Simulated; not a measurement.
Gas-phase electronic energies from the program, PBE0-D4/def2-TZVP geometries. CBS: MP2 limit from def2 TZ/QZ plus the TZ coupled-cluster correction, frozen cores. DFT in def2-TZVPP. B3LYP here is the variant with VWN-RPA as its local correlation; programs differ in this. def2 core potentials past Kr. For Ge, I outer-core shells are correlated without core-valence functions, which leaves a few kJ/mol of doubt a bond. Scalar relativity is left out up to krypton. One conformer a species, not always the lowest.

`[SH][GeH2][CH](Cl)Cl` + HI → `ClC(Cl)I` + `[SH][GeH3]`  (substitution at a C–Ge bond)

```csv
level,ΔE (kcal/mol)
PBE-D4,11.3
B3LYP,10.9
HF/CBS(def2),13.1
CCSD/CBS(def2),12.8
```

(1) What does CCSD(T)/CBS give? (An estimate is asked.)

Largest T1 diagnostic among the species: 0.011.

## Answers

(1) The program gave: +12.5 kcal/mol. The listed levels differ from it by -1.2, -1.6, 0.6, 0.3 kcal/mol.

From PBE to PBE0 (25 % exact exchange), in def2-TZVPP and without D4, ΔE moves by +1.5 kcal/mol. The D4 term adds +1.4 kcal/mol with B3LYP and +0.9 kcal/mol with PBE0; it sums over pairs of atoms, weighted by their polarisabilities, and B3LYP, whose exchange is more repulsive, gets the larger term.

CCSD(T)/CBS has its own doubt, a few kJ/mol and more with outer-core shells, so smaller differences from it don't rank the levels.

Wall-clock times of runs on species here (2 to 9 atoms): PBE-D4/def2-TZVPP single point (4 runs), 0.4 to 3.7 s each on 2 to 4 threads; PBE0-D4/def2-TZVP vibrational analysis (3 runs), 3.6 to 50 s each on 2 threads. The processor was Arm Neoverse V1 (where recorded). Some hosts were shared with other jobs. The program was a development build.
